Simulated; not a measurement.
Input and output for Si4Se4⁺ (the lowest doublet isomer of a short search).

```yaml
crystal:
  periodic: [false, false, false]
  atoms:
    - {symbol: Si, position_ang: [-0.943727, -1.002367, 1.398126]}
    - {symbol: Si, position_ang: [0.441079, -1.614514, -1.100297]}
    - {symbol: Si, position_ang: [0.673649, 0.896629, 1.183534]}
    - {symbol: Si, position_ang: [-0.381879, 1.673106, -1.349328]}
    - {symbol: Se, position_ang: [1.804120, 0.544924, -0.849595]}
    - {symbol: Se, position_ang: [0.437480, -2.808975, 0.864582]}
    - {symbol: Se, position_ang: [-1.735715, -0.572552, -0.831121]}
    - {symbol: Se, position_ang: [-0.294997, 2.883749, 0.684099]}
basis:
  gaussian: {orbitals: def2-SVPD}
total_charge: 1
magnetization: {spin_polarized: true, initial_magnetization: 1}
hamiltonian: {xc: {name: HF}}
correlation: {active_space: {window: {electrons: 6, orbitals: 2}}}
```

```sh
$ dft run in.yaml --threads 4 --pin off --events-out ev --progress --plain --max-ram 6963MiB
```

It prints (some lines left out):

```
Error: invalid value for `correlation.active_space`: it starts from restricted Hartree–Fock orbitals; set hamiltonian.xc: hf without magnetization.spin_polarized
```

Cost: the run behind this (8 atoms in its input) lasted 0.05 s of wall time on 4 threads of Arm Neoverse N1. The host was shared with other jobs. The program was a development build.
